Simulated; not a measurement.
Consider the ligand exchange at a Ga–Se bond: `[CH3][Ga]([Cl])[SeH]` + NH₃ → `[CH3][Ga]([NH2])[Cl]` + H₂Se.

Program: an electronic-structure code. Geometries: PBE0-D4/def2-TZVP. ΔE: electronic, gas phase. CBS: MP2 limit from def2 TZ/QZ plus the TZ coupled-cluster correction, frozen cores. This one scheme is used for every species. DFT in def2-TZVPP. B3LYP here is the variant with VWN-RPA as its local correlation; programs differ in this. For Ga, Se outer-core shells are correlated without core-valence functions, which leaves a few kJ/mol of doubt a bond. Scalar relativity is left out up to krypton. One conformer a species, not always the lowest.

`[CH3][Ga]([Cl])[SeH]`:

Z-matrix (Å, degrees):
```
C
Ga 1 1.950
H 1 1.090 2 111.3
H 1 1.092 2 109.3 3 120.9
H 1 1.092 2 109.4 3 -120.9
Cl 2 2.155 1 119.3 3 179.8
Se 2 2.319 1 125.9 3 -0.2
H 7 1.468 2 91.8 1 -180.0
```

NH₃:

```xyz
4

N    -0.103    0.016    0.262
H     0.855    0.340    0.214
H    -0.113   -0.934   -0.089
H    -0.639    0.578   -0.387
```

`[CH3][Ga]([NH2])[Cl]`:

Z-matrix (Å, degrees):
```
C
Ga 1 1.946
H 1 1.091 2 109.7
H 1 1.091 2 109.7 3 -118.3
H 1 1.090 2 111.5 3 120.9
N 2 1.804 1 128.0 3 -122.9
Cl 2 2.159 1 119.7 3 57.2
H 6 1.005 2 124.5 1 0.1
H 6 1.005 2 122.7 1 -179.9
```

H₂Se:

```xyz
3

Se   -0.426    0.327    0.424
H     0.667   -0.634    0.607
H    -0.241    0.307   -1.031
```

(1) Is it downhill or uphill in electronic energy at CCSD(T)/CBS, and by how much? (An estimate is asked.)

(2) What do these levels give: revPBE-D4, PBE0-D4, BHLYP-D4, ωB97X-V, revPBE, B3LYP, r2SCAN0, CCSD/def2-SVP, HF/def2-TZVPP, MP2/def2-TZVPP, SCS-MP2/def2-TZVPP, CCSD/def2-TZVPP? (Estimate.)

Largest T1 diagnostic among the species: 0.012.

## Answers

(1) Computed: Uphill: ΔE = +62.7 kJ/mol.

(2) Computed: revPBE-D4 69.2, PBE0-D4 70.4, BHLYP-D4 67.8, ωB97X-V 60.1, revPBE 69.3, B3LYP 62.8, r2SCAN0 67.8, CCSD/def2-SVP 53.4, HF/def2-TZVPP 63.1, MP2/def2-TZVPP 65.0, SCS-MP2/def2-TZVPP 61.3, CCSD/def2-TZVPP 60.7 kJ/mol.

At CCSD(T), def2-SVP lies −8.7 kJ/mol from the extrapolated value and def2-TZVPP −0.8 kJ/mol. Leaving LDA and LC-ωPBE aside and taking each functional with its dispersion term where it has one, the values, not all of them listed here, spread over 13.2 kJ/mol, from CAM-B3LYP-D4 to HSE06-D4. LDA lies −7.9 kJ/mol from PBE without D4. The D4 term adds +3.1 kJ/mol with B3LYP and +1.7 kJ/mol with PBE0; it sums over pairs of atoms, weighted by their polarisabilities, and B3LYP, whose exchange is more repulsive, gets the larger term.

Wall times of runs on species here (3 to 9 atoms): revPBE-D4/def2-TZVPP single point (4 runs), 0.45 to 1.4 s each; PBE0-D4/def2-TZVPP single point (4 runs), 0.46 to 2.6 s each; BHLYP-D4/def2-TZVPP single point (4 runs), 0.55 to 2.6 s each; CCSD(T)/def2-SVP single point (4 runs), 0.51 to 5.5 s each; PBE0-D4/def2-TZVP relaxation (4 runs), 2.4 to 58 s each; PBE0-D4/def2-TZVP vibrational analysis (4 runs), 4.5 s to 1.7 min each. They ran on 2 to 4 threads of various AMD EPYC, Arm Neoverse and Intel Xeon processors. The hosts were shared, and the program was a development build.
